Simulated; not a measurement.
One change: `CB/C=C/[SiH3]` becomes `[SiH3]/C=C/[SiH3]`.

PBE0-D4/def2-TZVP geometries, multiplicity 1. Each molecule was computed in one conformer, which needn't be the lowest.

| property | `CB/C=C/[SiH3]` |
| --- | --- |
| HOMO–LUMO gap (ωB97M-V/def2-TZVPP) / eV | 10.36 |
| HOMO energy (B3LYP/def2-TZVPP) / eV | -7.96 |
| LUMO energy (ωB97M-V/def2-TZVPP) / eV | -0.02 |
| LUMO energy (PBE0/def2-TZVPP) / eV | -2.03 |
| HOMO–LUMO gap (PBE0/def2-TZVPP) / eV | 6.16 |
| HOMO–LUMO gap (B3LYP/def2-TZVPP) / eV | 5.76 |

What does the change do to each property? (Estimate.)

The program gave:
| property | `[SiH3]/C=C/[SiH3]` | shift |
| --- | --- | --- |
| HOMO–LUMO gap (ωB97M-V/def2-TZVPP) / eV | 11.34 | 0.98 |
| HOMO energy (B3LYP/def2-TZVPP) / eV | -7.84 | 0.12 |
| LUMO energy (ωB97M-V/def2-TZVPP) / eV | 1.09 | 1.11 |
| LUMO energy (PBE0/def2-TZVPP) / eV | -1.00 | 1.03 |
| HOMO–LUMO gap (PBE0/def2-TZVPP) / eV | 7.07 | 0.91 |
| HOMO–LUMO gap (B3LYP/def2-TZVPP) / eV | 6.66 | 0.90 |

With PBE0 the HOMO rises by 0.12 eV and the LUMO rises by 1.03 eV, so the gap widens by about 0.91 eV. PBE moves the HOMO by 0.13 eV and ωB97M-V by 0.13 eV.

B3LYP here is the variant with VWN-RPA as its local correlation; programs differ in this.

Positive LUMOs are unbound, so they and the gaps depend on the basis.

Wall times of runs on species here (12 to 14 atoms): PBE0-D4/def2-TZVPP single point (2 runs), 3.9 to 6 s each on 2 to 4 threads; PBE0-D4/def2-TZVP vibrational analysis, 58 s on one NVIDIA H100 GPU, with 2 threads. They ran on AMD EPYC 7R13 or Arm Neoverse V1. The hosts and some GPUs were shared, so the times are rough. The program was a development build.
